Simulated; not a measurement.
Computed with an electronic-structure code on PBE0-D4/def2-TZVP structures; ΔE is electronic, products minus reactants. CCSD(T)/CBS adds triple-zeta CCSD(T) − MP2 to the extrapolated MP2 energy (def2 sets, frozen cores). This one scheme is used for every species. Functionals use def2-TZVPP. One conformer a species, not always the lowest. Close contacts that the SMILES don't draw, and that count in the energies: Cl···B 2.14 Å in `S[SiH2]BCCl`; Cl···B 2.18 Å in `[AlH2][BH]CCl`.

Reaction (redistribution): `S[SiH2]BCCl` + `C[O][AlH2]` → `[AlH2][BH]CCl` + `CO[SiH2]S`

Problem. Is it downhill or uphill in electronic energy at CCSD(T)/CBS, and by how much? (An estimate is asked.)

Solution. Computed: Uphill: ΔE = +68.9 kJ/mol.

Problem. What do these levels give: PBE-D4, r2SCAN-D4, ωB97M-V, HF/def2-TZVPP, HF/CBS(def2), MP2/CBS(def2)? (Estimate.)

Solution. The program gave: PBE-D4 72.9, r2SCAN-D4 71.9, ωB97M-V 69.1, HF/def2-TZVPP 54.0, HF/CBS(def2) 53.3, MP2/CBS(def2) 73.6 kJ/mol.

Largest T1 diagnostic among the species: 0.012.

In def2-TZVPP, CCSD(T) changes the Hartree–Fock value by +14.6 kJ/mol (the triples alone add +2.4 kJ/mol) and MP2 changes it by +19.3 kJ/mol. The D4 term adds +6.2 kJ/mol with B3LYP and +3.5 kJ/mol with PBE0; it sums over pairs of atoms, weighted by their polarisabilities, and B3LYP, whose exchange is more repulsive, gets the larger term.

B3LYP here is the variant with VWN-RPA as its local correlation; programs differ in this.

Wall times of runs on species here (8 to 11 atoms): PBE-D4/def2-TZVPP single point (4 runs), 0.85 to 3.6 s each on 2 to 4 threads; CCSD(T)/def2-TZVPP single point (4 runs), 2 s to 3.3 min each on 2 to 4 threads, plus one NVIDIA H100 GPU for one of the runs. They ran on various AMD EPYC and Arm Neoverse processors. The hosts and some GPUs were shared, so the times are rough. The program was a development build.
